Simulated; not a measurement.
The numbers below are computed, except where a source is named.
All-electron atom: Hs+ in [Rn] 5f14 6d5 7s2.

Code: a radial shooting solver on a logarithmic mesh with Libxc functionals. Model: Dirac Kohn-Sham, BLYP, spin-unpolarised, spherical densities, point nucleus; open shells are shared between the two j in proportion to 2j + 1.

Energy parts (eV):
part                       energy
total                 -1169172.50
kinetic                1633226.53
electron-nucleus      -3205064.69
Hartree                 420520.03
exchange-correlation    -17854.38

Orbitals (lengths in bohr, moments of r in powers of bohr):
\begin{tabular}{lrrr}
orbital & occ. & eigenvalue (eV) & <1/r> \\ \hline
1s1/2 & 2 & -174519.4 & 173.9 \\
2s1/2 & 2 & -34844.34 & 45.85 \\
2p1/2 & 2 & -33716.35 & 45.51 \\
2p3/2 & 4 & -24847.40 & 27.52 \\
3s1/2 & 2 & -9234.452 & 16.13 \\
3p1/2 & 2 & -8732.967 & 15.95 \\
3p3/2 & 4 & -6605.426 & 11.16 \\
3d3/2 & 4 & -5885.730 & 11.06 \\
3d5/2 & 6 & -5507.552 & 10.30 \\
4s1/2 & 2 & -2582.746 & 6.860 \\
4p1/2 & 2 & -2349.039 & 6.717 \\
4p3/2 & 4 & -1751.985 & 5.085 \\
4d3/2 & 4 & -1406.045 & 4.916 \\
4d5/2 & 6 & -1306.480 & 4.646 \\
4f5/2 & 6 & -851.3642 & 4.426 \\
4f7/2 & 8 & -822.5403 & 4.326 \\
5s1/2 & 2 & -647.3000 & 3.145 \\
5p1/2 & 2 & -547.0500 & 3.020 \\
5p3/2 & 4 & -381.4358 & 2.387 \\
5d3/2 & 4 & -240.5279 & 2.177 \\
5d5/2 & 6 & -216.7645 & 2.066 \\
6s1/2 & 2 & -114.4344 & 1.356 \\
6p1/2 & 2 & -81.0902 & 1.232 \\
5f5/2 & 6 & -54.3736 & 1.648 \\
6p3/2 & 4 & -50.3236 & 0.9599 \\
5f7/2 & 8 & -49.8848 & 1.604 \\
7s1/2 & 2 & -15.6743 & 0.4892 \\
6d3/2 & 2 & -15.2573 & 0.6842 \\
6d5/2 & 3 & -13.1294 & 0.6334 \\
\end{tabular}

The highest occupied level is 6d5/2 at -13.129 eV. Summed over all electrons, <r^2> = 72.24 bohr^2, which gives a Langevin (diamagnetic) susceptibility term of -57.2 x 10^-6 cm^3/mol.

Timing: the run behind this took 0.24 s on one thread (processor not recorded).
